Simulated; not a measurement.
All-electron atom: Rn83+ in [He] 2s1.

All-electron calculation, scalar-relativistic Kohn-Sham, PBEsol, spin-polarised, spherical densities, finite nucleus; open shells are filled with parallel spins first (spin-orbit coupling, left out, can overturn this in heavy ions); Fermi nuclear charge, rms radius 5.6915 fm. Program: a radial shooting solver on a logarithmic mesh with Libxc functionals.

Energy parts (eV):
| part | energy |
|---|---|
| total | -252246.47 |
| kinetic | 320356.36 |
| electron-nucleus | -575508.73 |
| Hartree | 4832.39 |
| exchange-correlation | -1926.49 |

Orbitals (lengths in bohr, moments of r in powers of bohr):
orbital  occ.  eigenvalue (eV)      <r>  <1/r>
1s up       1        -110094.2  0.01499  109.5
1s down     1        -110061.3  0.01498  109.5
2s up       1        -27811.57  0.06075  26.93

The highest occupied level is 2s up at -27812 eV. Spin moment in Bohr magnetons: 1. The spin density at the nucleus is 276019 e/bohr^3 (1s 488, 2s 275532). The electron density at the nucleus is 3.726e+06 e/bohr^3 (large components only). For comparison, the ionisation energy in NIST's Atomic Spectra Database is 27903.1 eV (theoretical). In exact Kohn-Sham theory the highest level is minus the ionisation energy, but local and semilocal functionals leave it too shallow, through self-interaction and a potential that decays too fast; potentials with the right tail come closer. Summed over all electrons, <r^2> = 0.004992 bohr^2, which gives a Langevin (diamagnetic) susceptibility term of -0.00395 x 10^-6 cm^3/mol. The density falls to 0.001 e/bohr^3 at r = 0.23 bohr.

Run time: the calculation behind this took 0.04 s on one thread (processor not recorded).
